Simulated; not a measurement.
(LiMe)3 ring (C3H9Li3). Charge 0, multiplicity 3. Geometry PBE-D4/def2-SVP, that of the neutral singlet; atoms count from 1.

```xyz
15

Li   -1.0332    1.0895    0.2850
C     0.6516    2.0148    1.0282
Li    1.4511    0.2226    0.3705
C     1.5994   -1.6510   -0.4629
Li   -0.4333   -1.2965   -0.6577
C    -2.2517   -0.3585   -0.5688
H    -0.0928    2.4154    1.7651
H     1.5750    1.9636    1.6614
H     0.8508    2.8795    0.3469
H     2.5423   -1.2399   -0.9095
H     1.3205   -2.4300   -1.2187
H     1.9501   -2.2581    0.4092
H    -2.4508   -0.4222   -1.6689
H    -2.6641   -1.3148   -0.1541
H    -3.0148    0.3859   -0.2255
```

At PBE0-D4/def2-TZVP a singlet of charge 0 lies 4.75 eV below the triplet at the same geometry.

(1) Estimate the Mulliken populations from the PBE0/def2-TZVP orbitals of the program.

(2) Where does the spin sit?

(3) And the Mayer bond orders between bonded heavy atoms (over 0.3)?

Results:

(1) 
```
atom  charge (e)  spin (α − β)
 Li1        0.24          0.51
  C2       -1.09          0.18
 Li3        0.79          0.00
  C4       -1.11          0.17
 Li5        0.24          0.51
  C6       -0.65          0.50
  H7        0.17          0.00
  H8        0.14          0.01
  H9        0.18          0.00
 H10        0.15          0.01
 H11        0.16          0.00
 H12        0.18          0.00
 H13        0.21          0.02
 H14        0.19          0.03
 H15        0.17          0.05
```
Mulliken values and Mayer orders depend strongly on the basis.

(2) Summed by element: Li 1.02, C 0.86, H 0.12, of 2 unpaired in all. Largest on single atoms: Li1 0.51, Li5 0.51, C6 0.50.

(3) Li1–Li5 0.59 (2.63 Å).
